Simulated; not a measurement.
WS2(OMe)2 (C₂H₆O₂S₂W). The state is a singlet with charge 0. Geometry PBE-D4/def2-SVP; atoms count from 1.

```xyz
13

C    -0.6431    0.3519   -2.8903
C    -0.1231   -0.6742    2.9017
O    -0.5850    0.0539   -1.5117
O    -0.3385   -0.4230    1.5293
S     1.0426    2.2963    0.2696
S     2.3469   -0.8794   -0.3217
W     0.5136    0.2200   -0.0069
H    -0.5224    1.4441   -3.0563
H    -1.6311    0.0312   -3.2813
H     0.1579   -0.1903   -3.4374
H     0.7405   -1.3598    3.0402
H    -1.0346   -1.1469    3.3230
H     0.0764    0.2763    3.4418
```

In the def2 sets W takes a core potential; there is no spin–orbit coupling. No other spin state of charge 0 was run. Another isomer (singlet) lies 0.28 eV lower at PBE0-D4/def2-TZVP; other spin states weren't run for this one.

(1) Estimate the Mulliken populations from the PBE0/def2-TZVP orbitals of the program.

(2) And the Mayer bond orders between bonded heavy atoms (over 0.3)?

## Answers

(1) 
| atom | charge (e) | d electrons |
| --- | --- | --- |
| C1 | -0.18 | – |
| C2 | -0.18 | – |
| O3 | -0.42 | – |
| O4 | -0.42 | – |
| S5 | -0.35 | – |
| S6 | -0.35 | – |
| W7 | 1.06 | 3.79 |
| H8 | 0.14 | – |
| H9 | 0.14 | – |
| H10 | 0.14 | – |
| H11 | 0.14 | – |
| H12 | 0.14 | – |
| H13 | 0.14 | – |
Mulliken values and Mayer orders depend strongly on the basis.

(2) O3–W7 1.09 (1.87 Å); O4–W7 1.09 (1.87 Å); S5–W7 2.10 (2.16 Å); S6–W7 2.10 (2.16 Å); C1–O3 0.92 (1.41 Å); C2–O4 0.92 (1.41 Å).
